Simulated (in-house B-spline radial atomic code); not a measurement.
Configurations of Bh IX (Bh8+), with energies counted from [Rn] (5f5/2)6 (5f7/2)7. All numbers are computed (Dirac-Hartree-Fock, average of each configuration as written; Fermi nucleus of rms radius 5.97332 fm) with a radial B-spline atomic code at the basis-set limit, not measured. Energies include first-order Breit, QED and recoil terms.

Occupations are held fixed; configurations that lie above the ionisation limit could autoionise.

| configuration | E - E(ref) (eV) | highest orbital | its <r> (bohr) |
| --- | --- | --- | --- |
| [Rn] (5f5/2)5 (5f7/2)8 | 4.0209 | 6p3/2 | 1.291 |
| [Rn] (5f5/2)4 (5f7/2)8 7s1 | 67.722 | 7s1/2 | 2.039 |
| [Xe] 4f14 5d10 (5f5/2)6 (5f7/2)7 6s2 (6p1/2)2 (6p3/2)3 (9f5/2)1 | 125.38 | 9f5/2 | 8.106 |
| [Xe] 4f14 (5d3/2)3 (5d5/2)6 (5f5/2)5 (5f7/2)8 6s2 6p6 (10p1/2)1 | 331.83 | 10p1/2 | 7.513 |

(1) Order these further configurations by energy, lowest first.
A. [Rn] (5f5/2)6 (5f7/2)6 (8p1/2)1
B. [Xe] 4f14 5d10 (5f5/2)5 (5f7/2)8 6s2 (6p1/2)1 (6p3/2)4 (8g9/2)1
C. [Xe] 4f14 (5d3/2)4 (5d5/2)5 (5f5/2)5 (5f7/2)8 6s2 6p6 (8p1/2)1
D. [Xe] 4f14 5d10 (5f5/2)6 (5f7/2)7 6s2 (6p1/2)1 (6p3/2)4 (8f5/2)1
E. [Rn] (5f5/2)4 (5f7/2)8 (10g9/2)1

Results:

(1) A (103.34 eV), E (149.3 eV), D (151.59 eV), B (165.17 eV), C (285.71 eV).

Cost: 10 timed runs behind this took 1.1 to 1.5 s of wall time each (median 1.3 s), on one thread (processor not recorded).
